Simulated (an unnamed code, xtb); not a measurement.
**Isomers of C2H4FSi− in order of energy**

10 gas-phase structures of C2H4FSi−, found in a search over its isomers (lower ones may exist). Each was relaxed with GFN2-xTB; where two conformers were screened, the lower at r2SCAN-D4/def2-SVPD is listed:

A. `C/[C-]=[SiH]/F`, a singlet
B. `C/C=[Si-]\F`, a singlet
C. `F[Si-]1CC1`, a singlet
D. `C=[C-][SiH2]F`, a singlet
E. `C/C=[Si-]/F`, a singlet
F. `[H]/[C-]=C\[SiH2]F`, a singlet
G. `C=C[SiH-]F`, a singlet
H. `C=[Si]([CH2-])F`, a singlet
I. a singlet given by its coordinates
J. `F[Si@@H]1[CH-]C1`, a singlet

I (Å):

```xyz
8

C    -0.6129   -2.6921    1.2665
C    -0.2877   -2.2580    0.1907
F    -0.2219   -0.1061   -1.2308
Si    0.2793   -1.6464   -1.5853
H    -0.9036   -3.0700    2.2144
H     0.7302   -1.1362   -3.0250
H    -0.7451   -2.5573   -2.1956
H     1.6973   -1.9649   -1.2175
```

Close contacts (Å): C1–C2 1.20, C2–Si4 1.96, F3–Si4 1.66, C1–H5 1.06, Si4–H6 1.59, Si4–H7 1.50, Si4–H8 1.50.

Task: Which do you expect lowest at r2SCAN-D4/def2-SVPD, and how would the others follow?

Result: Calculated order at r2SCAN-D4/def2-SVPD: C (0.0), B (1.6), E (3.1), G (6.3), H (15.5), D (24.0), F (31.4), J (37.0), I (38.2), A (48.5) kcal/mol.

Energies above the lowest of each column, in kcal/mol; the last columns are at BLYP-D3(BJ)/def2-SVPD geometries and were run for some of them only (a dash: not run or not comparable):

```csv
structure,GFN2-xTB,HF/STO-3G,r2SCAN-D4/def2-SVPD,BLYP-D3(BJ)/def2-SVPD,CCSD(T)/def2-SVPD + ΔMP2/def2-TZVPPD
C,12.3,0.0,0.0,1.0,0.2
B,20.0,35.2,1.6,0.0,0.0
E,18.5,35.5,3.1,0.9,0.8
G,7.7,19.1,6.3,0.8,2.7
H,17.1,72.4,15.5,13.5,–
D,0.0,50.6,24.0,–,–
F,16.6,48.0,31.4,–,–
J,24.5,65.0,37.0,–,–
I,2.3,57.9,38.2,–,–
A,23.7,102.1,48.5,–,–
```

CCSD(T)/def2-SVPD + ΔMP2/def2-TZVPPD puts B lowest of those it was run on, with C and E within 1 kcal/mol; GFN2-xTB picks D. CCSD(T)/def2-SVPD + ΔMP2/def2-TZVPPD orders those it was run on as B (0.0), C (0.2), E (0.8), G (2.7) kcal/mol. Less than 1 kcal/mol parts B and C; C and E, so the order within those pairs means little. Flexible structures stand in one conformer each, not always the lowest. Frequencies (BLYP-D3(BJ)/def2-SVPD) were run for B, C, E, G alone. ΔMP2 is the change of the MP2 energy from the smaller to the larger basis.

Over these structures GFN2-xTB departs from r2SCAN-D4/def2-SVPD by 16.1 kcal/mol on average once a common shift is removed. The r2SCAN-D4/def2-SVPD energy: about 5.9 s on a shared host (unnamed code, xtb 6.7.1).
